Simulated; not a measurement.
PBE against B3LYP (VWN5) for F2H6Si3, multiplicity 1. Each level is taken at its own relaxed geometries (where no basis is named, def2-TZVP; DFT functionals carry a dispersion term only where D3 is named).

The structure compared is the lowest at B3LYP (VWN5) among those that both levels reach and that pass the checks made (modes over 15 cm⁻¹, clear bonding, no singlet with degenerate open orbitals and, where defined, T1 under 0.022 for singlets or 0.03 for open shells and <S²> within 0.1 of the pure value). Its geometry at B3LYP (VWN5):

```xyz
11

Si    -1.9208    -0.3700    -0.4018
F      2.1429    -0.1773    -1.5789
F      1.4989     2.1189    -0.6160
Si     1.8647     0.6124    -0.2136
Si     0.0409    -0.3653     0.8985
H     -1.6962    -1.1375    -1.6495
H     -3.0245    -1.0003     0.3630
H     -2.3017     1.0205    -0.7449
H      3.1432     0.6606     0.5266
H      0.4275    -1.7548     1.2582
H     -0.1752     0.3929     2.1587
```
Charge 0, spin multiplicity 1.

```csv
quantity,PBE,B3LYP (VWN5),PBE − B3LYP (VWN5)
F[SiH2][SiH2][SiH2]F (C1) above F[SiH](F)[SiH2][SiH3] (Cs) (kcal/mol),7.4,6.9,+0.4
F[SiH2][Si@@H](F)[SiH3] (C1) above F[SiH](F)[SiH2][SiH3] (Cs) (kcal/mol),9.8,9.2,+0.6
F[Si](F)([SiH3])[SiH3] (C2v) above F[SiH](F)[SiH2][SiH3] (Cs) (kcal/mol),3.2,3.3,0.0
mean F–Si bond (Å),1.614,1.602,+0.012
mean Si–H bond (Å),1.496,1.483,+0.013
mean Si–Si bond (Å),2.350,2.351,-0.001
highest mode (cm⁻¹),2180,2242,-62
harmonic zero-point energy (kcal/mol),34.44,35.69,-1.25
```

Energy differences are electronic, without zero-point terms. The ab initio and DFT runs are restricted. Only some starts were tried; other isomers or loose complexes may lie lower. Modes are matched by rank, not by symmetry. 

B3LYP (VWN5) is itself an approximate functional, so these are differences between two approximations. Differences are taken before rounding.
Bonds are judged by distance (1.2 times the sum of covalent radii, 1.32 for bridging hydrogen, 1.5 where pieces are held stiffly; atoms across a flat four-ring of two O, N, S or halogen bridges, and doubly bridged s-block atoms, are not joined).
